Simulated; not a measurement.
Reactions of CH₆FNSSi, SMILES `CS[SiH](N)F`.

Program: an electronic-structure code. Geometries: PBE0-D4/def2-TZVP. ΔE: electronic, gas phase. CCSD(T)/CBS adds triple-zeta CCSD(T) − MP2 to the extrapolated MP2 energy (def2 sets, frozen cores). This one scheme is used for every species, atoms too. Functionals use def2-TZVPP. Open shells (•) are unrestricted, without spin–orbit coupling. Spin–orbit coupling would lower the free atoms: a little for C, F, S, Si. For Ge, Se outer-core shells are correlated without core-valence functions, so the limit isn't a true one: a few kJ/mol of doubt a bond, and 10 to 20 or more in all where bonds break to atoms. Scalar relativity is left out up to krypton. Each species was taken in one conformer, which may not be the lowest.

```json
{"reaction": "`CS[SiH](N)F` + HCl → `CS[SiH](F)Cl` + NH₃", "PBE-D4 (kcal/mol)": "-9.0", "ωB97X-V (kcal/mol)": "-7.8", "PBE0-D4 (kcal/mol)": "-8.6", "ωB97M-V (kcal/mol)": "-7.9"}
{"reaction": "`CS[SiH](N)F` + CH₃OH → `CO[SiH](F)SC` + NH₃", "PBE-D4 (kcal/mol)": "-9.5", "ωB97X-V (kcal/mol)": "-10.3", "PBE0-D4 (kcal/mol)": "-9.5", "ωB97M-V (kcal/mol)": "-10.2"}
{"reaction": "`CS[SiH](N)F` + H₂Se → `N[SiH](F)[SeH]` + CH₃SH", "PBE-D4 (kcal/mol)": "1.5", "ωB97X-V (kcal/mol)": "1.5", "PBE0-D4 (kcal/mol)": "1.2", "ωB97M-V (kcal/mol)": "1.4"}
{"reaction": "`CS[SiH](N)F` + HCl → `CS[SiH](N)Cl` + H–F", "PBE-D4 (kcal/mol)": "9.3", "ωB97X-V (kcal/mol)": "11.6", "PBE0-D4 (kcal/mol)": "9.2", "ωB97M-V (kcal/mol)": "11.2"}
{"reaction": "`CS[SiH](N)F` + `N[SiH](N)Cl` → `N[Si@H](F)N[Si@@H](N)Cl` + CH₃SH", "PBE-D4 (kcal/mol)": "-0.1", "ωB97X-V (kcal/mol)": "-2.5", "PBE0-D4 (kcal/mol)": "-1.3", "ωB97M-V (kcal/mol)": "-2.7"}
{"reaction": "`CS[SiH](N)F` + `CNC` → `CN(C)[SiH](N)F` + CH₃SH", "PBE-D4 (kcal/mol)": "0.2", "ωB97X-V (kcal/mol)": "-1.7", "PBE0-D4 (kcal/mol)": "-0.5", "ωB97M-V (kcal/mol)": "-2.0"}
{"reaction": "`CS[SiH](N)F` + H₂O → `CS[SiH](N)O` + H–F", "PBE-D4 (kcal/mol)": "11.3", "ωB97X-V (kcal/mol)": "11.9", "PBE0-D4 (kcal/mol)": "11.1", "ωB97M-V (kcal/mol)": "11.8"}
{"reaction": "`CS[SiH](N)F` + `[NH2][GeH2][OH]` → `[NH2][GeH2][O][SiH](N)F` + CH₃SH", "PBE-D4 (kcal/mol)": "-15.3", "ωB97X-V (kcal/mol)": "-18.9", "PBE0-D4 (kcal/mol)": "-16.8", "ωB97M-V (kcal/mol)": "-19.2"}
{"reaction": "`CS[SiH](N)F` → H–F + `CS[Si]N`", "PBE-D4 (kcal/mol)": "60.0", "ωB97X-V (kcal/mol)": "68.3", "PBE0-D4 (kcal/mol)": "64.2", "ωB97M-V (kcal/mol)": "64.4"}
{"reaction": "`CS[SiH](N)F` → C• + F• + 6 H• + N• + S• + Si•", "PBE-D4 (kcal/mol)": "971.5", "ωB97X-V (kcal/mol)": "963.9", "PBE0-D4 (kcal/mol)": "955.3", "ωB97M-V (kcal/mol)": "963.8"}
```

**Question.** Give the CCSD(T)/CBS values in the same order. (An estimate is asked.)

**Answer.** The program gave: -7.9, -10.6, 0.9, 10.4, -2.7, -2.0, 11.4, -18.8, 64.5, 961.0 kcal/mol.

Largest T1 diagnostic: 0.013, for `CS[Si]N`.

Wall times of runs on species here (2 to 15 atoms): PBE-D4/def2-TZVPP single point (20 runs), 0.2 to 12 s each on 2 to 4 threads, plus one NVIDIA H100 GPU for 4 of the runs; PBE0-D4/def2-TZVPP single point (20 runs), 0.15 to 8.1 s each on 2 to 4 threads, plus one NVIDIA H100 GPU for 4 of the runs; wB97X-V/def2-TZVPP single point (20 runs), 0.4 to 12 s each on 2 to 4 threads, plus one NVIDIA H100 GPU for 4 of the runs; wB97M-V/def2-TZVPP single point (20 runs), 0.55 to 17 s each on 2 to 4 threads, plus one NVIDIA H100 GPU for 4 of the runs; PBE0-D4/def2-TZVP relaxation (20 runs), 0.65 to 75 s each on 2 to 4 threads, plus one NVIDIA H100 GPU for 4 of the runs; PBE0-D4/def2-TZVP vibrational analysis (14 runs), 0.8 s to 2.6 min each on 2 to 4 threads. They ran on various AMD EPYC, Arm Neoverse and Intel Xeon processors (where recorded). Some hosts and some GPUs were shared with other jobs. The program was a development build.
